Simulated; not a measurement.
The numbers below are computed, except where a source is named.
Rn3+, 83 electrons, occupied as [Hg] 6p3.

Code: a radial shooting solver on a logarithmic mesh with Libxc functionals. Model: Dirac Kohn-Sham, PBE, spin-unpolarised, spherical densities, finite nucleus; open shells are shared between the two j in proportion to 2j + 1; Fermi nuclear charge, rms radius 5.6915 fm.

Energy parts (eV):
| part | energy |
|---|---|
| total | -642452.29 |
| kinetic | 761036.24 |
| electron-nucleus | -1634082.95 |
| Hartree | 242111.38 |
| exchange-correlation | -11516.96 |

Orbitals (lengths in bohr, moments of r in powers of bohr; r(max) is where P^2 peaks):
orbital,occ.,eigenvalue (eV),<r^2>,r(max),<1/r>,small-component weight
1s1/2,2,-98387.10,0.0003154,0.009126,109.2,1.09e-01
2s1/2,2,-17925.84,0.004698,0.05366,27.24,2.53e-02
2p1/2,2,-17257.86,0.003278,0.03889,27.20,2.55e-02
2p3/2,4,-14507.41,0.004452,0.04708,21.08,2.21e-02
3s1/2,2,-4419.447,0.03039,0.1511,9.968,8.60e-03
3p1/2,2,-4114.151,0.02747,0.1403,9.882,8.56e-03
3p3/2,4,-3492.083,0.03371,0.1568,8.274,7.57e-03
3d3/2,4,-2992.924,0.02553,0.1212,8.175,7.46e-03
3d5/2,6,-2862.670,0.02721,0.1257,7.830,7.20e-03
4s1/2,2,-1077.354,0.1436,0.3381,4.253,3.03e-03
4p1/2,2,-942.3577,0.1446,0.3347,4.145,2.93e-03
4p3/2,4,-785.9950,0.1742,0.3674,3.590,2.55e-03
4d3/2,4,-566.6622,0.1776,0.3569,3.401,2.34e-03
4d5/2,6,-537.5248,0.1875,0.3666,3.279,2.25e-03
4f5/2,6,-251.2529,0.1936,0.3187,2.975,1.90e-03
4f7/2,8,-244.2100,0.1991,0.3230,2.929,1.86e-03
5s1/2,2,-231.9820,0.6627,0.7209,1.821,8.83e-04
5p1/2,2,-183.0008,0.7398,0.7490,1.705,7.94e-04
5p3/2,4,-150.2849,0.8998,0.8226,1.503,6.70e-04
5d3/2,4,-79.8099,1.262,0.9197,1.254,4.86e-04
5d5/2,6,-75.3443,1.343,0.9463,1.210,4.59e-04
6s1/2,2,-50.7648,3.525,1.619,0.7350,1.89e-04
6p1/2,1,-38.1056,4.528,1.803,0.6424,1.47e-04
6p3/2,2,-33.2733,5.527,1.999,0.5729,1.21e-04

The highest occupied level is 6p3/2 at -33.273 eV. For comparison, the ionisation energy in NIST's Atomic Spectra Database is 37 eV (theoretical). In exact Kohn-Sham theory the highest level is minus the ionisation energy, but local and semilocal functionals leave it too shallow, through self-interaction and a potential that decays too fast; potentials with the right tail come closer. The density falls to 0.001 e/bohr^3 at r = 3.78 bohr.

Beside tabulated values, note that spin-unpolarised runs miss the spin-polarisation part of the exchange energy of open shells.

The calculation behind this needed 0.23 s (wall time) on one thread (processor not recorded).
